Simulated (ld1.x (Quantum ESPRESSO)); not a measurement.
Pseudopotential generation for Co (Z = 27): ultrasoft, LDA (PZ), scalar-relativistic.

Co (Z = 27), ultrasoft, made with ld1.x (Quantum ESPRESSO) 7.5 (LDA (PZ), scalar-relativistic). Core [Ne], reference 3s2 3p6 3d7 4s1.5 4p0.5. Waves: 3s (bound): rcut 1.05, rcutus 1.25 bohr; 4s (bound): rcut 1.05, rcutus 1.25 bohr; 3p (bound): rcut 1.15, rcutus 1.25 bohr; 4p (bound): rcut 1.15, rcutus 1.25 bohr; 3d (bound): rcut 1.15, rcutus 1.40 bohr; 3d channel at 0.45 Ry: rcut 1.15, rcutus 1.40 bohr. Local part: all-electron potential smoothed inside 1.00 bohr (lloc = -1). Core correction: Bessel-smoothed model core, default radius (core density twice the valence density). Augmentation charge: built from norm-conserving waves at rcut, not smoothed further.

Q: Does the generator finish with these settings?

A: Yes, a potential is produced.

Q: Is the overlap operator S = 1 + Σ q|β⟩⟨β| positive definite (Bessel basis up to 400 Ry)?

A: No: its lowest eigenvalue is -0.862, in the p channel, so the generalised eigenproblem breaks down once the basis is large enough.

Q: Tests: 3s2 3p6 3d7 4s2 4p0; 3s2 3p6 3d7 4s1 4p0; 3s2 3p6 3d7 4s0 4p0; 3s2 3p6 3d7 4s0 4p1; 3s2 3p6 3d7 4s1.5 4p0; 3s2 3p6 3d7 4s1 4p1; 3s2 3p6 3d7.5 4s1.5 4p0. Which has the largest error in its energy relative to the reference configuration, and how large is it?

A: 3s2 3p6 3d7 4s0 4p0, with +3096 meV (all-electron minus pseudo) on +24.20 eV.

A Bessel basis up to 400 Ry misses an occupied level by 2.10 Ry, so cutoffs and ghosts were not judged. Its overlap operator is not positive definite in a basis up to 400 Ry (lowest eigenvalue p -0.86), so the file is unfit for use: the generalised eigenproblem breaks down once the basis is large enough, and its test numbers describe a broken file. The potential misses its own reference levels by up to 1.6 eV, so it is not fit for use.

The run behind this took 2.2 s of wall time on one thread (processor not recorded).
